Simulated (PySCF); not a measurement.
## 29Si chemical shifts

Calculated, not measured (PySCF): shieldings: GIAO PBE0/pcSseg-1, coordinates at the GFN2-xTB level. Fast rotation and ring inversion assumed for equivalent nuclei, no relativistic terms, gas phase, one computed conformer.

Shieldings were converted by a linear fit to measured shifts: 29Si (scatter 8.9 ppm rms, 25.8 ppm with the 6 outliers that the fit left out vs TMS, solution or neat liquid). Occasional misses reach two or three times the rms, and more in compound classes unlike the fitted ones.

Task: Give the 29Si shifts of `CC[SiH2]C#C[SiH2]SC`, `O=C1CC[SiH2]1`, `FC(F)OC(F)(F)[SiH2][SiH2][SiH3]`, `CC(=O)[SiH2]/C(F)=C\C=O`.

Result: 
```
                                                           compound                                       environment  δ (ppm)
              [CH3:1][CH2:2][SiH2:3][C:4]#[C:5][SiH2:6][S:7][CH3:8]                  Si6: silicon bonded to C, S, 2 H    -50.6
              [CH3:1][CH2:2][SiH2:3][C:4]#[C:5][SiH2:6][S:7][CH3:8]                   Si3: silicon bonded to 2 C, 2 H    -58.8
                                                      O=C1CC[SiH2]1  silicon bonded to 2 C, 2 H, in a 4-membered ring    -22.8
[F:1][CH:2]([F:3])[O:4][C:5]([F:6])([F:7])[SiH2:8][SiH2:9][SiH3:10]                 Si8: silicon bonded to C, Si, 2 H    -56.3
[F:1][CH:2]([F:3])[O:4][C:5]([F:6])([F:7])[SiH2:8][SiH2:9][SiH3:10]                   Si10: silicon bonded to Si, 3 H    -98.3
[F:1][CH:2]([F:3])[O:4][C:5]([F:6])([F:7])[SiH2:8][SiH2:9][SiH3:10]                  Si9: silicon bonded to 2 Si, 2 H   -116.3
                                            CC(=O)[SiH2]/C(F)=C\C=O                        silicon bonded to 2 C, 2 H    -71.7
```

Task: Order these by 29Si shift, lowest first.
A. CO[Si@H](C)OCCS
B. C=Cc1cncn1[SiH3]
C. O=C1C[SiH2]C1

Result: C (-71.0 ppm, silicon bonded to 2 C, 2 H, in a 4-membered ring), B (-54.2 ppm, silicon bonded to N, 3 H), A (-23.4 ppm, silicon bonded to C, 2 O, H).

Time and hardware: 7 timed runs behind this (PBE0/pcSseg-1 NMR shielding; inputs of 11 to 20 atoms) needed 10 s to 2 min of wall time each (median 72 s), on one thread of various Arm Neoverse processors. The hosts were shared with other jobs.
